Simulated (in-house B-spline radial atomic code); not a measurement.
Orbital energies and mean radii along the 82-electron series, configuration 1s2 2s2 2p6 3s2 3p6 3d10 4s2 4p6 4d10 4f14 5s2 5p6 5d10 5f5/2(2) 6s2. The effective charge is n√(-2ε), a non-relativistic measure. Computed with a B-spline radial code for spherical atoms: Dirac-Hartree-Fock, jj configuration that fills j = l - 1/2 first, finite nuclei.

For ions that NIST doesn't list, the configuration is carried over from the isoelectronic series.

| ion | Z | energy of 5s1/2 (Eh) | mean radius of 5s1/2 (bohr) | energy of 6s1/2 (Eh) | mean radius of 6s1/2 (bohr) | energy of 4f7/2 (Eh) | mean radius of 4f7/2 (bohr) | energy of 5d5/2 (Eh) | mean radius of 5d5/2 (bohr) | effective charge of 5s1/2 |
| --- | --- | --- | --- | --- | --- | --- | --- | --- | --- | --- |
| Cn30+ | 112 | -59.467 | 0.44533 | -30.438 | 0.78407 | -68.322 | 0.25256 | -38.55 | 0.55729 | 54.528 |
| Fl32+ | 114 | -65.197 | 0.4293 | -33.786 | 0.75113 | -74.548 | 0.24555 | -42.455 | 0.53842 | 57.095 |
| Mc33+ | 115 | -68.182 | 0.42156 | -35.531 | 0.73551 | -77.751 | 0.24219 | -44.47 | 0.52949 | 58.388 |
| Lv34+ | 116 | -71.248 | 0.41401 | -37.324 | 0.72041 | -81.014 | 0.23894 | -46.525 | 0.52085 | 59.686 |
| Ts35+ | 117 | -74.399 | 0.40663 | -39.168 | 0.7058 | -84.336 | 0.23577 | -48.622 | 0.51251 | 60.991 |
| Og36+ | 118 | -77.636 | 0.39941 | -41.061 | 0.69164 | -87.718 | 0.23269 | -50.761 | 0.50445 | 62.304 |

Task: How does the screening of 5s1/2 change?

Result: Z less the effective charge goes from 57.47 at Z = 112 to 55.70 at Z = 118.

Cost: 6 timed runs behind this took 0.84 to 1.3 s of wall time each (median 1.2 s), on one thread (processor not recorded).
